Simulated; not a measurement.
Ionisation ladder of einsteinium, from Es to Es21+. Each ion is in the ground configuration listed by NIST, and IE = E(next ion) - E(this ion). Method: Dirac Kohn-Sham, relativistic LDA (MacDonald-Vosko exchange, VWN5 correlation), spin-unpolarised, spherical densities, finite nucleus; open shells fill j = l - 1/2 first; Fermi nuclear charge, rms radius 5.85 fm (estimated from 0.836 A^(1/3) + 0.57 fm); computed with a radial shooting solver on a logarithmic mesh with Libxc functionals.

| species | configuration | E (hartree) | IE, Delta-SCF (eV) | IE, NIST (eV) | kind | error (eV) |
|---|---|---|---|---|---|---|
| Es | [Rn] 5f11 7s2 | -33863.9425 | 6.896 | 6.368 | exp. | +0.528 |
| Es+ | [Rn] 5f11 7s1 | -33863.6891 | 12.668 | 12.2 | semi-emp. | +0.468 |
| Es2+ | [Rn] 5f11 | -33863.2235 | 25.502 | 22.7 | semi-emp. | +2.802 |
| Es3+ | [Rn] 5f10 | -33862.2863 | 40.979 | 38.8 | semi-emp. | +2.179 |
| Es4+ | [Rn] 5f9 | -33860.7804 | 57.862 | 54 | theory | +3.762 |
| Es5+ | [Rn] 5f8 | -33858.6540 | 75.941 | 71 | theory | +4.941 |
| Es6+ | [Rn] 5f7 | -33855.8632 | 95.082 | 97 | theory | -1.918 |
| Es7+ | [Rn] 5f6 | -33852.3690 | 117.68 | 113 | theory | +4.8 |
| Es8+ | [Rn] 5f5 | -33848.0443 | 138.92 | 137 | theory | +1.9 |
| Es9+ | [Rn] 5f4 | -33842.9391 | 140.66 | 157 | theory | -16.3 |
| Es10+ | [Hg] 5f7 6p2 | -33837.7700 | 163.87 | 180 | theory | -16.1 |
| Es11+ | [Hg] 5f6 6p2 | -33831.7478 | 189.02 | 206 | theory | -17.0 |
| Es12+ | [Hg] 5f5 6p2 | -33824.8016 | 212.49 | 231 | theory | -18.5 |
| Es13+ | [Hg] 5f4 6p2 | -33816.9929 | 243.96 | 252 | theory | -8.0 |
| Es14+ | [Hg] 5f4 6p1 | -33808.0274 | 262.98 | 270 | theory | -7.0 |
| Es15+ | [Hg] 5f4 | -33798.3629 | 279.45 | 294 | theory | -14.6 |
| Es16+ | [Hg] 5f3 | -33788.0934 | 305.32 | 317 | theory | -11.7 |
| Es17+ | [Hg] 5f2 | -33776.8730 | 331.84 | 342 | theory | -10.2 |
| Es18+ | [Hg] 5f1 | -33764.6780 | 358.99 | 367 | theory | -8.0 |
| Es19+ | [Hg] | -33751.4853 | 404.57 | 398 | theory | +6.6 |
| Es20+ | [Xe] 4f14 5d10 6s1 | -33736.6176 | 426.08 | 421 | theory | +5.1 |
| Es21+ | [Xe] 4f14 5d10 | -33720.9593 | 576.04 | 576 | theory | 0.0 |

Reference values: NIST Atomic Spectra Database (exp. = measured, semi-emp. = semi-empirical, theory = theoretical value adopted there). Errors are taken from the NIST values before rounding. The ionisation energy per charge of the ion left behind rises most, in proportion, at Es2+ ([Rn] 5f11), from 6.334 to 8.501 eV. Against the entries that are not theoretical the mean signed error is +7.5 % and the largest +12.3 %. Spin polarisation and multiplet splitting are left out, so open shells lie too high by an amount that depends on their filling.

Beside tabulated values, note that spin-unpolarised runs miss the spin-polarisation part of the exchange energy of open shells.

Run times: 23 timed runs behind this needed 0.16 to 0.24 s of wall time each (median 0.2 s), on one thread (processor not recorded).
